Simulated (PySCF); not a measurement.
# Spinor energies of U⁷⁷⁺ (uranium, charge +77)

Start: [Ne] 3s2 3p3; 3p1/2 filled at m_j = -1/2, +1/2; 3p3/2 filled at m_j = +3/2. Calculated with PySCF 2.14 in an uncontracted even-tempered set (17 s from 31 bohr⁻², ratio 2.4; 15 p from 40 bohr⁻², ratio 2.4; 4 d from 130 bohr⁻², ratio 2.6; 4 f from 200 bohr⁻², ratio 2.6): generalised Hartree-Fock with the X2C-1e Hamiltonian and a Gaussian nucleus; one run each with spin-orbit coupling (SO) switched off, then screened by Boettger's factors.

```
spinor shell  electrons  ε, spin-free (eV)  ε, screened SO (eV)  weight of nominal j (screened SO)  rms radius, screened SO (bohr)
       1s1/2          2          -123547.4            -123447.8                              1.000                          0.0153
       2s1/2          2           -28824.8             -28787.0                              1.000                          0.0611
       2p1/2          2           -25185.5             -28065.3                              1.000                          0.0511
       2p3/2          4           -25185.5             -24139.2                              1.000                          0.0603
       3s1/2          2           -11531.1             -11517.5                              1.000                           0.148
       3p1/2          2           -10520.3             -11259.2                              1.000                           0.139
       3p3/2          1           -10520.3             -10212.5                              1.000                           0.154
```

```tsv
quantity	spin-free	screened SO
E (hartree)	-20154.99612	-20265.42759
M_J	3/2	3/2
⟨J²⟩	3.750	3.750
⟨L²⟩	0.000	2.698
⟨S²⟩	3.750	1.512
```

Each row is a mean over spinors that exchange with the open shell spreads.

Breit and QED terms are absent; they matter most for the inner s and p1/2 levels.

Densities and radii are taken from the X2C orbitals without a picture-change correction, which distorts them close to the nucleus.

Without spin-orbit coupling the j labels of p, d and f shells carry no meaning; the spin-free column gives the mean over the occupied spinors of each nl shell.

Timing: of two timed runs behind this, the shorter needed 4.7 s of wall time and the longer 10 s, on one thread of Arm Neoverse N1. The hosts were shared with other jobs, which can slow a run. Work shared with other runs, such as the integrals, isn't counted.
